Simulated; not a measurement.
**Molecular dynamics, step by step**

C2H8SSi, closed shell, BLYP-D4/def2-SVP. Settings (timestep in fs, temperature in K; T counts 30 degrees of freedom):

```yaml
hamiltonian: {xc: {name: BLYP}, dispersion: d4}
md: {n_steps: 80, timestep: 0.5, temperature: 100, ensemble: nve, seed: 913, initial_velocities: maxwell_boltzmann}
```

Start, the saddle point found with PBE0-D4 in triple zeta (not stationary at another level):

```json
{"atom": "Si1", "x (Å)": "0.0420", "y (Å)": "-0.3164", "z (Å)": "-0.3879"}
{"atom": "H2", "x (Å)": "-0.6414", "y (Å)": "0.8769", "z (Å)": "-1.4156"}
{"atom": "S3", "x (Å)": "0.2508", "y (Å)": "-1.6572", "z (Å)": "-1.8908"}
{"atom": "H4", "x (Å)": "-0.4395", "y (Å)": "0.0803", "z (Å)": "-1.9379"}
{"atom": "C5", "x (Å)": "1.4959", "y (Å)": "0.6366", "z (Å)": "0.2569"}
{"atom": "C6", "x (Å)": "-1.3288", "y (Å)": "-0.4682", "z (Å)": "0.8513"}
{"atom": "H7", "x (Å)": "2.0695", "y (Å)": "-0.0299", "z (Å)": "0.9107"}
{"atom": "H8", "x (Å)": "2.1516", "y (Å)": "0.9383", "z (Å)": "-0.5610"}
{"atom": "H9", "x (Å)": "1.1984", "y (Å)": "1.5132", "z (Å)": "0.8366"}
{"atom": "H10", "x (Å)": "-1.0430", "y (Å)": "-1.2405", "z (Å)": "1.5742"}
{"atom": "H11", "x (Å)": "-2.2503", "y (Å)": "-0.7953", "z (Å)": "0.3679"}
{"atom": "H12", "x (Å)": "-1.5054", "y (Å)": "0.4621", "z (Å)": "1.3957"}
```

| step | time (fs) | potential energy less the start (meV) | kinetic energy (meV) | T (K) |
| --- | --- | --- | --- | --- |
| 0 | 0.00 | 0.0 | 129.3 | 100 |
| 5 | 2.50 | 16.2 | 113.2 | 88 |
| 10 | 5.00 | 27.8 | 101.5 | 79 |
| 15 | 7.50 | 37.6 | 92.1 | 71 |
| 20 | 10.00 | -65.5 | 194.8 | 151 |
| 25 | 12.50 | -246.0 | 376.2 | 291 |
| 30 | 15.00 | -716.9 | 845.1 | 654 |
| 35 | 17.50 | -934.9 | 1063.7 | 823 |
| 40 | 20.00 | -1397.8 | 1523.2 | 1178 |
| 45 | 22.50 | -1440.5 | 1567.8 | 1213 |
| 50 | 25.00 | -1026.6 | 1155.9 | 894 |
| 55 | 27.50 | -937.8 | 1067.4 | 826 |
| 60 | 30.00 | -1187.0 | 1313.3 | 1016 |
| 65 | 32.50 | -797.5 | 926.8 | 717 |
| 70 | 35.00 | -811.4 | 936.9 | 725 |
| 75 | 37.50 | -734.5 | 862.9 | 668 |
| 80 | 40.00 | -514.8 | 644.9 | 499 |

Step 15, positions (Å) and forces (eV/Å):

| atom | x | y | z | Fx | Fy | Fz |
| --- | --- | --- | --- | --- | --- | --- |
| Si1 | 0.044 | -0.317 | -0.379 | -0.063 | 1.282 | -0.101 |
| H2 | -0.712 | 0.909 | -1.284 | 0.139 | -0.281 | -0.198 |
| S3 | 0.248 | -1.661 | -1.896 | -0.177 | -0.208 | -0.764 |
| H4 | -0.534 | -0.028 | -1.941 | 0.298 | -0.402 | -0.124 |
| C5 | 1.510 | 0.645 | 0.261 | 0.838 | 0.027 | 0.722 |
| C6 | -1.328 | -0.468 | 0.826 | -0.642 | -0.787 | 1.597 |
| H7 | 2.108 | -0.024 | 0.973 | -0.442 | 0.642 | -0.543 |
| H8 | 2.196 | 0.983 | -0.546 | -0.079 | -0.326 | -0.030 |
| H9 | 1.209 | 1.582 | 0.792 | -0.051 | -0.378 | 0.109 |
| H10 | -1.056 | -1.292 | 1.577 | -0.334 | 0.697 | -0.537 |
| H11 | -2.305 | -0.747 | 0.372 | 0.287 | -0.124 | -0.111 |
| H12 | -1.513 | 0.472 | 1.396 | 0.226 | -0.141 | -0.020 |

Last step (80):

```
atom    x (Å)    y (Å)    z (Å)
 Si1  -0.0281  -0.0411  -0.3348
  H2  -0.5613   1.2002  -0.9781
  S3   0.2568  -1.7785  -2.0055
  H4  -0.3584  -1.8423  -3.4868
  C5   1.6649   0.6124   0.3583
  C6  -1.3862  -0.5861   0.9739
  H7   2.2593   0.0156   1.1364
  H8   2.3361   0.8058  -0.5123
  H9   1.3565   1.5755   0.8546
 H10  -1.1674  -1.5135   1.6248
 H11  -2.2970  -0.8371   0.3733
 H12  -1.5928   0.2817   1.6568
```

The run took about 81 s on 4 CPU threads of an Arm Neoverse V1 (shared host).
